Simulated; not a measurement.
Series SiEt2X2: PBE-D4/def2-SVP single points on relaxed structures, gas phase. Binding counts from free atoms in the multiplicity of their measured ground term, without zero-point energy. The structures are stationary points that may keep the symmetry of their start.

```
                  species  atoms    state            geometry  HOMO (eV)  LUMO (eV)  gap (eV)  binding per atom (eV)  point group (within 0.1 Å)
      SiEt2F2 (C4H10F2Si)     17  singlet    PBE0-D4/def2-SVP      -6.87       0.48      7.35                   4.25                           –
  SiEt2(OEt)2 (C8H20O2Si)     31  singlet     PBE-D4/def2-SVP      -5.78       0.55      6.33                   4.23                           –
SiEt2(OtBu)2 (C12H28O2Si)     43  singlet  r2SCAN-D4/def2-SVP      -5.65       0.49      6.14                   4.28                           –
```

The gap (eV) runs from 6.14 (SiEt2(OtBu)2) to 7.35 (SiEt2F2).

Cost: 9 of the runs behind this took 1.9 to 76 s of wall time each (median 7 s), on 2 to 4 threads of AMD EPYC 7R13 or Intel Xeon at 2.5 GHz, plus one NVIDIA H100 GPU for 6 of the runs. Shared hosts and GPUs; development build.
